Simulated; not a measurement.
Results of a calculation; reference values are marked as such.
All-electron atom: Mt4+ in [Rn] 5f14 6d5 (the NIST ground configuration). Level of theory: scalar-relativistic Kohn-Sham, PBEsol, spin-unpolarised, spherical densities, finite nucleus; Fermi nuclear charge, rms radius 6.02 fm (estimated from 0.836 A^(1/3) + 0.57 fm) (a radial shooting solver on a logarithmic mesh with Libxc functionals).

Normalised radial functions P(r) = r R(r), r in bohr:

r	5d	6p	6d
0.001301	0.0001	0.0078	0.0000
0.001515	0.0002	0.0098	0.0001
0.001763	0.0003	0.0124	0.0001
0.002036	0.0005	0.0153	0.0002
0.002371	0.0007	0.0192	0.0002
0.002738	0.0010	0.0238	0.0003
0.003187	0.0014	0.0297	0.0005
0.00371	0.0021	0.0369	0.0007
0.004285	0.0031	0.0452	0.0011
0.004988	0.0045	0.0557	0.0016
0.005807	0.0066	0.0683	0.0023
0.006707	0.0095	0.0823	0.0033
0.007808	0.0139	0.0993	0.0048
0.009017	0.0198	0.1175	0.0068
0.0105	0.0285	0.1386	0.0098
0.01222	0.0409	0.1608	0.0141
0.01411	0.0572	0.1817	0.0197
0.01643	0.0805	0.2017	0.0277
0.01898	0.1100	0.2162	0.0379
0.02209	0.1508	0.2235	0.0519
0.02572	0.2031	0.2181	0.0699
0.0297	0.2641	0.1972	0.0909
0.03457	0.3399	0.1549	0.1169
0.04025	0.4241	0.0897	0.1457
0.04648	0.5054	0.0086	0.1734
0.05412	0.5810	-0.0905	0.1990
0.0625	0.6277	-0.1848	0.2143
0.07276	0.6297	-0.2650	0.2139
0.0847	0.5609	-0.3015	0.1889
0.09782	0.4148	-0.2758	0.1371
0.1139	0.1726	-0.1746	0.0522
0.1326	-0.1397	-0.0077	-0.0558
0.1531	-0.4547	0.1777	-0.1631
0.1782	-0.7344	0.3443	-0.2548
0.2058	-0.8713	0.4142	-0.2933
0.2396	-0.8113	0.3479	-0.2591
0.279	-0.5151	0.1347	-0.1410
0.3222	-0.0528	-0.1508	0.0303
0.3751	0.5250	-0.4370	0.2287
0.4332	1.0294	-0.5855	0.3774
0.5043	1.3888	-0.5322	0.4362
0.5871	1.4989	-0.2572	0.3624
0.678	1.3833	0.1376	0.1767
0.7893	1.1062	0.5747	-0.1000
0.9189	0.7737	0.9118	-0.3975
1.061	0.4878	1.0700	-0.6419
1.235	0.2621	1.0562	-0.8168
1.427	0.1271	0.9097	-0.8846
1.661	0.0506	0.6822	-0.8551
1.934	0.0168	0.4483	-0.7433
2.233	0.0049	0.2651	-0.5913
2.6	0.0011	0.1314	-0.4177
3.026	0.0002	0.0551	-0.2623
3.495	0.0000	0.0203	-0.1497
4.069	0.0000	0.0057	-0.0714
4.699	0.0000	0.0014	-0.0300
5.471	0.0000	0.0002	-0.0099

5d: eigenvalue -275.41 eV, 2 radial nodes at r = 0.124, 0.327 bohr, <r> = 0.625 bohr, 90 % of the charge inside 0.902 bohr. 6p: eigenvalue -94.104 eV, 4 radial nodes at r = 0.0471, 0.133, 0.299, 0.647 bohr, <r> = 1.24 bohr, 90 % of the charge inside 1.77 bohr. 6d: eigenvalue -46.314 eV, 3 radial nodes at r = 0.123, 0.315, 0.749 bohr, <r> = 1.70 bohr, 90 % of the charge inside 2.48 bohr.

Run time: the calculation behind this took 0.2 s of wall time on one thread (processor not recorded).
